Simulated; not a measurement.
Values are calculated unless marked as measured or tabulated.
Species: Li+. Configuration: [He] (the NIST ground configuration).

Code: a radial shooting solver on a logarithmic mesh with Libxc functionals. Model: Dirac Kohn-Sham, XLYP, spin-unpolarised, spherical densities, finite nucleus; Fermi nuclear charge, rms radius 2.444 fm.

Energy parts (hartree):
| part | energy |
|---|---|
| total | -7.29091 |
| kinetic | 7.25157 |
| electron-nucleus | -16.12828 |
| Hartree | 3.28311 |
| exchange-correlation | -1.69731 |

Orbitals (lengths in bohr, moments of r in powers of bohr; r(90%) holds 90 % of the orbital's charge):
orbital  occ.  eigenvalue (hartree)  <1/r>     <r>  r(90%)   <r^4>  small-component weight
1s1/2       2              -2.23643  2.688  0.5787    1.05  0.5858                9.65e-05

The highest occupied level is 1s1/2 at -60.856 eV. The electron density at the nucleus is 14.08 e/bohr^3. Summed over all electrons, <r^2> = 0.9208 bohr^2, which gives a Langevin (diamagnetic) susceptibility term of -0.729 x 10^-6 cm^3/mol. The density falls to 0.001 e/bohr^3 at r = 1.86 bohr. For comparison, the ionisation energy in NIST's Atomic Spectra Database is 75.640 eV (theoretical). In exact Kohn-Sham theory the highest level is minus the ionisation energy, but local and semilocal functionals leave it too shallow, through self-interaction and a potential that decays too fast; potentials with the right tail come closer.

Cost: the calculation behind this took 0.05 s of wall time on one thread (processor not recorded).
